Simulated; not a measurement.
The numbers below are computed, except where a source is named.
Question: Species: Am I. Configuration: [Rn] 5f7 7s2. Level of theory: scalar-relativistic Kohn-Sham, PBEsol, spin-polarised, spherical densities, finite nucleus; open shells are filled with parallel spins first (spin-orbit coupling, left out, can overturn this in heavy ions); Fermi nuclear charge, rms radius 5.9048 fm (a radial shooting solver on a logarithmic mesh with Libxc functionals). Some entries of the table are withheld. Estimate them.

| orbital | occ. | eigenvalue (hartree) | <r> (bohr) | r(max) (bohr) |
|---|---|---|---|---|
| 1s down | 1 | -4606.866 | 0.01302 | 0.007666 |
| 1s up | 1 | -4606.866 | 0.01302 | 0.007666 |
| 2s up | 1 | -872.1446 | 0.05461 | 0.04597 |
| 2s down | 1 | -872.1437 | 0.05461 | 0.04597 |
| 2p up | 3 | -716.8280 | 0.05132 | 0.03962 |
| 2p down | 3 | -716.8271 | 0.05132 | 0.03962 |
| 3s up | 1 | -222.4486 | 0.1410 | 0.1304 |
| 3s down | 1 | -222.4226 | 0.1410 | 0.1304 |
| 3p up | 3 | -179.6459 | 0.1459 | 0.1339 |
| 3p down | 3 | -179.6187 | 0.1459 | 0.1339 |
| 3d up | 5 | -144.1790 | 0.1329 | 0.1096 |
| 3d down | 5 | -144.1575 | 0.1329 | 0.1096 |
| 4s up | 1 | -57.67483 | 0.3042 | 0.2897 |
| 4s down | 1 | -57.65712 | 0.3042 | 0.2897 |
| 4p up | 3 | -43.70128 | 0.3289 | 0.3111 |
| 4p down | 3 | -43.68594 | 0.3289 | 0.3112 |
| 4d up | 5 | -30.22874 | 0.3406 | 0.3138 |
| 4d down | 5 | -30.21181 | 0.3406 | 0.3139 |
| 4f up | 7 | -16.18086 | 0.3339 | 0.2707 |
| 4f down | 7 | -16.15503 | 0.3338 | 0.2708 |
| 5s up | 1 | -12.96116 | 0.6270 | 0.5971 |
| 5s down | 1 | -12.87651 | 0.6254 | 0.5962 |
| 5p up | 3 | -8.57605 | 0.7077 | 0.6651 |
| 5p down | 3 | -8.46604 | 0.7054 | 0.6637 |
| 5d up | 5 | -4.12046 | 0.8260 | 0.7482 |
| 5d down | 5 | -3.98611 | 0.8230 | 0.7454 |
| 6s up | 1 | -1.90931 | 1.382 | 1.264 |
| 6s down | 1 | -1.77340 | 1.397 | 1.268 |
| 6p up | 3 | -0.87628 | 1.733 | (1) |
| 6p down | 3 | -0.77438 | 1.775 | (2) |
| 7s up | 1 | (3) | 3.994 | 3.376 |
| 5f up | 7 | (4) | 1.337 | 0.9593 |
| 7s down | 1 | (5) | 4.205 | 3.553 |
| 5f down | 0 | (6) | 1.522 | 0.9583 |

Answer: 
(1) 6p up r(max) (bohr): 1.523
(2) 6p down r(max) (bohr): 1.541
(3) 7s up eigenvalue (hartree): -0.14949
(4) 5f up eigenvalue (hartree): -0.13656
(5) 7s down eigenvalue (hartree): -0.13289
(6) 5f down eigenvalue (hartree): -0.00579

Run time: the calculation behind this took 0.41 s of wall time on one thread (processor not recorded).
